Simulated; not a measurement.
Calculated with an electronic-structure code (gas phase, PBE0-D4/def2-TZVP geometries, no zero-point term in ΔE). CCSD(T)/CBS is the MP2 limit (def2-TZVPP, def2-QZVPP) plus CCSD(T) − MP2 in def2-TZVPP, frozen cores. DFT in def2-TZVPP. HSE06 is defined as in plane-wave codes. For Mg outer-core shells are correlated without core-valence functions, which leaves a few kJ/mol of doubt a bond. One conformer a species, not always the lowest.

Reaction (redistribution): `C[CH](C)[MgH]` + `[NH2][Al]([OH])[CH]=O` → `C[CH](C)[Mg][NH2]` + `O=[CH][AlH][OH]`

Task: Is it downhill or uphill in electronic energy at CCSD(T)/CBS, and by how much? (An estimate is asked.)

Result: The calculation gave: Uphill: ΔE = +32.6 kJ/mol.

Task: What do these levels give: revPBE-D4, BLYP-D4, r2SCAN-D4, ωB97X-V, PBE-QIDH, HSE06, RPA@PBE/def2-TZVPP, CCSD/def2-SVP, CCSD(T)/def2-SVP, CCSD/def2-TZVPP, MP2/def2-QZVPP, MP2/CBS(def2)? (An estimate is asked.)

Result: The calculation gave: revPBE-D4 41.0, BLYP-D4 38.7, r2SCAN-D4 41.0, ωB97X-V 39.6, PBE-QIDH 38.7, HSE06 38.5, RPA@PBE/def2-TZVPP 35.0, CCSD/def2-SVP 32.7, CCSD(T)/def2-SVP 31.6, CCSD/def2-TZVPP 37.8, MP2/def2-QZVPP 30.9, MP2/CBS(def2) 29.2 kJ/mol.

Largest T1 diagnostic among the species: 0.015.

The D4 term adds +5.1 kJ/mol with B3LYP and +2.7 kJ/mol with PBE0; it sums over pairs of atoms, weighted by their polarisabilities, and B3LYP, whose exchange is more repulsive, gets the larger term. From PBE to PBE0 (25 % exact exchange), in def2-TZVPP and without D4, ΔE moves by +3.4 kJ/mol.

B3LYP here is the variant with VWN-RPA as its local correlation; programs differ in this.

Wall times of runs on species here (7 to 14 atoms): BLYP-D4/def2-TZVPP single point (4 runs), 1.1 to 13 s each; PBE0-D4/def2-TZVPP single point (4 runs), 1.4 to 13 s each; MP2/def2-QZVPP single point (4 runs), 12 to 58 s each; PBE0-D4/def2-TZVP vibrational analysis (4 runs), 73 s to 5.2 min each. They ran on 2 to 4 threads of various AMD EPYC, Arm Neoverse and Intel Xeon processors. The hosts were shared, and the program was a development build.
